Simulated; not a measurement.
The cluster BeC₄. Total charge 0; singlet. Geometry PBE0-D4/def2-TZVP, basis def2-TZVP.

```xyz
5

Be    1.490    1.279   -1.895
C    -0.014   -0.012    0.018
C     0.673    0.577   -0.856
C    -1.420   -1.219    1.806
C    -0.728   -0.625    0.927
```

```json
{"run": "A", "HOMO (eV)": "-6.65", "LUMO (eV)": "-5.04"}
{"run": "B", "HOMO (eV)": "-5.91", "LUMO (eV)": "-5.79"}
{"run": "C", "HOMO (eV)": "-5.84", "LUMO (eV)": "-5.24"}
{"run": "D", "HOMO (eV)": "-8.86", "LUMO (eV)": "-3.13"}
```

LC-ωPBE has ω = 0.4 bohr⁻¹. Another isomer (singlet) lies 1.23 eV lower at PBE0-D4/def2-TZVP; other spin states weren't run for this one.

Task: The runs used LC-ωPBE, PBE, PBE0, r2SCAN. Estimate which is which.

Result: A PBE0 (25 % exact exchange); B PBE (0 % exact exchange); C r2SCAN (0 % exact exchange); D LC-ωPBE (range-separated). Exact exchange lowers occupied and raises empty levels; among semilocal functionals meta-GGAs tend to open the gap a little, and such runs are hard to tell apart. The gap grows from 0.12 eV (PBE) to 5.73 eV (LC-ωPBE). The restricted singlet is unstable towards broken spin symmetry in Hartree–Fock (as tested in another run); at PBE0-D4/def2-TZVP, PBE-D4/def2-TZVP, r2SCAN-D4/def2-TZVP, LC-ωPBE/def2-TZVP this wasn't settled.

Wall-clock times with 5 atoms in the input: LC-wPBE/def2-TZVP single point, 1.1 s; PBE-D4/def2-TZVP single point, 1.4 s; PBE0-D4/def2-TZVP single point, 1.4 s; r2SCAN-D4/def2-TZVP single point, 1.9 s. They ran on 4 threads of Arm Neoverse V1. This isn't a like-for-like benchmark. The hosts were shared, so the times are rough. The program was a development build.
